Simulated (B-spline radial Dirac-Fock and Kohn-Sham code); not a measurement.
# L2 emission of Cf⁶⁺

System: californium as Cf⁶⁺, configuration [Rn] 5f6.

Calculated with a radial atomic solver, using independent-particle rates on relativistic LDA orbitals of the hole state (multipoles up to L = 3, Coulomb Auger matrix elements, transition energies from Dirac-Fock).

```
 line  multipole  energy (eV)  rate (s⁻¹)  share (%)
L2-M1         E1      18337.5    1.87e+14       2.12
L2-M3         E2      19979.8    1.08e+13      0.122
L2-M4         E1      20620.1    6.63e+15       75.0
L2-N1         E1      23285.5    5.25e+13      0.594
L2-N3         E2      23809.8    3.41e+12     0.0386
L2-N4         E1      24110.7    1.57e+15       17.8
L2-N6         E2      24568.6    1.16e+13      0.132
L2-O1         E1      24686.6    1.45e+13      0.164
L2-O4         E1      24971.2    3.48e+14       3.94
L2-P1         E1      25061.3    3.40e+12     0.0385
```

The listed lines hold 99.9 % of the radiative rate. The radiative width is 5.82 eV in the length form and 5.97 eV in the velocity form; the two differ because the transition energies are not eigenvalue differences of the potential that gave the orbitals.
